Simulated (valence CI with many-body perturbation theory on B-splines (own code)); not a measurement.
**Ac⁵⁶⁺: what the settings do**

Calculated by configuration interaction combined with many-body perturbation theory (CI+MBPT): five valence electrons over a frozen Dirac-Fock core [Ar] 3d10, radial functions for each j: 6 s, 6 p, 5 d, 3 f, 1 g, with the one-electron correlation potential Σ1 (screened to all orders), the two-electron term Σ2, the three-electron term Σ3, Breit, model QED; selected single and double excitations, second order for the rest, scaled by the run's own slope (own B-spline code, finite nucleus).

The last digits are not significant, and no measured levels were compared; by estimate large intervals hold to a few tenths of a per cent, small ones and those within an open d or f shell to about a per cent. Among the levels kept, up to 390 cm⁻¹ of a level comes from second order outside the variational space, and about a tenth of that is noise between levels of different J, which matters for small intervals.

The reference run has the lowest level (4s^2 4p1/2^2 4p3/2) J=3/2 and an ionisation energy of 3481.57 eV. Its largest variational space holds 10000 state functions.

Levels are named by their leading jj configuration (3d3/2^4 stands for four electrons in 3d with j = 3/2), which in mixed levels can hold well under half, so a name can repeat and another be missing. Letters in brackets count levels of one name in rising energy.

Changed runs:
A. scale of Σ1 1 → 0; scale of Σ2 1 → 0; three-electron term on → off; highest l with Σ1, explicit Σ2 and valence Breit (higher l get mean screening factors) 3 → 0
B. size limit of the variational space 10000 → 3000; orbitals per symmetry with explicit Σ2 and valence Breit (the others get mean screening factors) 5 → 3; second order for the rest on → off
C. Breit term on → off
D. logarithmic knot step 0.27 → 1.1 (bad on purpose)

Excitation energies of the reference run in cm⁻¹, and shifts in cm⁻¹:

```
                             Level  Reference      A       B       C       D
        (4s^2 4p1/2^2 4d3/2) J=3/2    1684300  +4054    +664   +3678  -10875
        (4s^2 4p1/2 4p3/2^2) J=3/2    2015780  -7135    +219  +22499   +5699
        (4s^2 4p1/2 4p3/2^2) J=5/2    2072090  -5337    +486  +23418   +5646
        (4s^2 4p1/2 4p3/2^2) J=1/2    2144870  -5516    -241  +22158   +5626
        (4s^2 4p1/2^2 4d5/2) J=5/2    2190820  +6774    +978  +12076  -10533
        (4s 4p1/2^2 4p3/2^2) J=5/2    3144880  -4816   +1184   +6283  -16332
        (4s 4p1/2^2 4p3/2^2) J=1/2    3305590  -2620    +203   +5614  -16161
        (4s 4p1/2^2 4p3/2^2) J=3/2    3321470    +43   +1203   +6933  -15686
(4s^2 4p1/2 4p3/2 4d3/2) J=5/2 [a]    3689090  -2282   +1436  +27287   -5197
(4s^2 4p1/2 4p3/2 4d3/2) J=3/2 [a]    3697410  -2033   +1111  +26525   -5335
(4s^2 4p1/2 4p3/2 4d3/2) J=1/2 [a]    3698020  -3201    +247  +26006   -5194
    (4s^2 4p1/2 4p3/2 4d3/2) J=7/2    3748130   -637   +1068  +28368   -5197
            Ionisation energy (eV)    3481.57  -1.64  -0.046   +3.03   -1.00
```

Run times: 5 timed runs behind this took 24 to 39 s of wall time each (median 30 s), on one thread of Arm Neoverse V1. The hosts were shared, so the times are rough.
